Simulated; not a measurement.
**Ligand exchange: C3H8BCl + C2H10OSi2 → C3H9BO + C2H9ClSi2**

Species: C3H8BCl `CC(C)BCl`, singlet; C2H10OSi2 `O[SiH2]CC[SiH3]`, singlet; C3H9BO `CC(C)BO`, singlet; C2H9ClSi2 `[SiH3]CC[SiH2]Cl`, singlet. The partners trade Cl for OH: B–Cl and Si–OH bonds give way to B–OH and Si–Cl.

Shapes, held fixed at every level: PBE0-D4/def2-TZVP. Flexible molecules stand in one conformer, not always the lowest. Programs: an electronic-structure code. Electronic energies: no zero-point or thermal term.

```csv
level,kind,ΔE (kJ/mol),less CCSD(T)/CBS estimate
HF/def2-TZVPP,Hartree–Fock,-49.6,-1.7
PBE-D4/def2-TZVPP,GGA,-50.8,-2.9
PBE0-D4/def2-TZVPP,global hybrid,-51.0,-3.1
wB97X-V/def2-TZVPP,range-separated hybrid,-49.1,-1.2
CCSD(T)/def2-TZVPP,coupled cluster or CI,-46.8,+1.1
CCSD/def2-TZVPP,coupled cluster or CI,-47.4,+0.5
CCSD(T)/CBS estimate,coupled cluster or CI,-47.9,0.0
```

The highest level, CCSD(T)/CBS estimate, gives ΔE = -47.9 kJ/mol; the levels span -51.0 to -46.8. The column of differences is taken from that level and isn't an error. No measured value is set beside it here. The CBS estimate extrapolates MP2 from def2-TZVPP and def2-QZVPP and adds CCSD(T) − MP2 in the triple-zeta set, cores frozen.

Timing: 19 of the runs behind this (inputs of 13 to 15 atoms) took 2.5 s to 4.3 min of wall time each (median 6 s), on 2 to 4 threads of AMD EPYC 7R13 or Arm Neoverse V1, plus one NVIDIA H100 GPU for 9 of the runs. The hosts and some GPUs were shared, so the times are rough. The program was a development build.
